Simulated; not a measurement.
Ga(NH2tBu)Et3 (C₁₀H₂₆GaN). Total charge 0; singlet. Geometry PBE-D4/def2-SVP; atoms count from 1.

Cartesian coordinates in Å:
```
Ga -0.4888 0.0492 0.8106
N 1.2355 0.0945 -0.5498
C 1.3646 -0.5837 -1.8797
C 2.7323 -0.2383 -2.4950
C 1.2477 -2.0967 -1.6568
C 0.2320 -0.0823 -2.7844
H 1.3829 1.1084 -0.6727
H 2.0091 -0.2110 0.0604
H 2.8388 0.8560 -2.6481
H 2.8576 -0.7281 -3.4816
H 3.5638 -0.5790 -1.8432
H 2.0381 -2.4647 -0.9701
H 0.2667 -2.3609 -1.2187
H 1.3599 -2.6343 -2.6187
H -0.7582 -0.3364 -2.3618
H 0.2749 1.0194 -2.9104
H 0.3147 -0.5410 -3.7891
C -1.9694 0.9599 -0.2165
C -3.0362 1.5286 0.7319
H -2.4419 0.2480 -0.9291
H -1.5486 1.7786 -0.8425
H -3.8657 2.0455 0.1994
H -3.5036 0.7333 1.3517
H -2.6042 2.2649 1.4432
C 0.3929 1.2412 2.1913
C 0.7296 2.6582 1.7088
H 1.3001 0.7448 2.6068
H -0.3124 1.3021 3.0508
H 1.1547 3.3114 2.5040
H 1.4819 2.6627 0.8848
H -0.1668 3.1809 1.3093
C -0.6880 -1.8875 1.3384
C -1.4663 -2.0342 2.6553
H 0.3175 -2.3544 1.4421
H -1.2041 -2.4551 0.5320
H -1.5873 -3.0929 2.9767
H -0.9641 -1.5007 3.4907
H -2.4896 -1.6063 2.5800
```

Question: Estimate the Mulliken populations of the heavy atoms from the PBE0/def2-TZVP orbitals of the program.

Answer: 
| atom | charge (e) |
| --- | --- |
| Ga1 | 0.20 |
| N2 | -0.39 |
| C3 | 0.06 |
| C4 | -0.36 |
| C5 | -0.37 |
| C6 | -0.37 |
| C18 | -0.32 |
| C19 | -0.38 |
| C25 | -0.37 |
| C26 | -0.37 |
| C32 | -0.30 |
| C33 | -0.39 |
Mulliken values depend strongly on the basis.

Question: And the Mayer bond orders between heavy atoms (over 0.3)?

Answer: Ga1–N2 0.43 (2.20 Å); Ga1–C18 0.95 (2.02 Å); Ga1–C25 0.93 (2.03 Å); Ga1–C32 0.95 (2.02 Å); N2–C3 0.88 (1.50 Å); C3–C4 1.01 (1.54 Å); C3–C5 1.01 (1.53 Å); C3–C6 1.01 (1.53 Å); C18–C19 1.00 (1.54 Å); C25–C26 0.99 (1.53 Å); C32–C33 1.00 (1.54 Å).
